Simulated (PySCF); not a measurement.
Isomers C8H11FO:

A. SMILES C=CC(C=C)[C@H](C)C(=O)F
B. SMILES C=C[C@@]1(C)C[C@@]1(C)C(=O)F
C. `C[C@@H]1[C@H](C=C)[C@@H](C(=O)F)C1`

Spectrum 1. ¹H NMR (500 MHz, computed): δ 5.88 (m, 1H), 5.68 (m, 1H), 5.49 (m, 1H), 1.85 (m, 1H), 1.50 (s, 3H), 1.46 (s, 3H), 0.70 (m, 1H). ¹³C{¹H} NMR (computed): δ 171.5 (C), 142.0 (CH), 127.1 (CH2), 41.1 (C), 30.0 (C), 29.5 (CH2), 22.1 (CH3), 16.7 (CH3).

Spectrum 2. ¹H NMR (500 MHz, computed): δ 6.57 (m, 1H), 5.87 (m, 1H), 5.50 (m, 1H), 5.48 (m, 1H), 5.45 (m, 1H), 5.38 (m, 1H), 2.65 (m, 1H), 2.56 (m, 1H), 1.31 (d, 3H). ¹³C{¹H} NMR (computed): δ 173.4 (C), 148.2 (CH), 145.1 (CH), 124.8 (CH2), 121.3 (CH2), 61.9 (CH), 47.7 (CH), 16.8 (CH3).

Spectrum 3. ¹H NMR (500 MHz, computed): δ 6.29 (m, 1H), 5.45 (m, 1H), 5.45 (m, 1H), 2.96 (m, 1H), 2.89 (m, 1H), 2.77 (m, 1H), 2.39 (m, 1H), 1.48 (m, 1H), 1.16 (d, 3H). ¹³C{¹H} NMR (computed): δ 176.0 (C), 146.5 (CH), 125.8 (CH2), 50.8 (CH), 40.0 (CH), 31.9 (CH), 26.9 (CH2), 19.3 (CH3).

Theory: structure optimised with GFN2-xTB, shieldings: GIAO PBE0/pcSseg-1, in PySCF 2.14.0 with density-fitted response routines (one conformer, equivalent nuclei averaged, relativity neglected, isolated molecule).

Referencing at the same level of theory: ¹H (σref 31.72) and ¹³C (σref 186.93) vs TMS. Splittings of carbon signals by F and P are missing where no couplings were computed. Where no couplings were computed, multiplicities follow the n + 1 count of equivalent neighbours, and m marks all less simple cases (inequivalent or close neighbours, rings, F or P nearby). Shifts are as computed. Against solution values, carbons near 30 ppm lie about +3 ppm off and those near 130 ppm about +5 ppm. Of 1211 compounds with measured shifts, 218 miss one by over three times the rms of a fit or turn the order of signals round; such compounds aren't used in these exercises.

Which spectrum belongs to which compound?

Answers

1–B, 2–A, 3–C.

- Spectrum 1 (B): 8 ¹³C signals; δC 142.0 is an alkene CH; δC 127.1 is a terminal =CH2 carbon.
- Spectrum 2 (A): 8 ¹³C signals; δC 148.2 is an alkene CH; δC 145.1 is an alkene CH.
- Spectrum 3 (C): 8 ¹³C signals; δC 146.5 is an alkene CH; δC 125.8 is a terminal =CH2 carbon.

Run times: 3 timed runs behind this (PBE0/pcSseg-1 NMR shielding; inputs of 21 atoms) took 62 s to 2.2 min of wall time each, on one thread of AMD EPYC 7R43 or Arm Neoverse V1 (where recorded). Some hosts were shared, so the times are rough.
